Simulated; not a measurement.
Species: Th LV. Configuration: [Kr]. All-electron calculation, scalar-relativistic Kohn-Sham, LB94 model potential, spin-polarised, spherical densities, finite nucleus; Fermi nuclear charge, rms radius 5.7848 fm. Program: a radial shooting solver on a logarithmic mesh with Libxc functionals.

Normalised radial functions P(r) = r R(r), r in bohr:

r	3p	4s
0.001831	0.0516	0.4435
0.002309	0.0747	0.4993
0.002935	0.1091	0.5546
0.003731	0.1586	0.6012
0.004705	0.2262	0.6296
0.005981	0.3236	0.6299
0.007604	0.4567	0.5853
0.009666	0.6327	0.4790
0.01219	0.8462	0.3038
0.0155	1.1051	0.0425
0.0197	1.3765	-0.2846
0.02484	1.5983	-0.6168
0.03158	1.6964	-0.8857
0.04015	1.5405	-0.9494
0.05104	1.0156	-0.6832
0.06437	0.1252	-0.0835
0.08183	-1.0596	0.7241
0.104	-2.1744	1.3169
0.1312	-2.7772	1.2277
0.1668	-2.6486	0.2630
0.212	-1.8876	-1.1527
0.2695	-0.9743	-2.1118
0.3399	-0.3589	-2.0441
0.4321	-0.0812	-1.2357
0.5493	-0.0103	-0.4547
0.6927	-0.0007	-0.0998
0.8806	0.0000	-0.0104

3p: eigenvalue -7059.0 eV, 1 radial node at r = 0.0661 bohr, <r> = 0.154 bohr, 90 % of the charge inside 0.229 bohr. 4s: eigenvalue -3799.9 eV, 3 radial nodes at r = 0.0160, 0.0661, 0.175 bohr, <r> = 0.301 bohr, 90 % of the charge inside 0.427 bohr.

The calculation behind this took 0.17 s on one thread (processor not recorded).
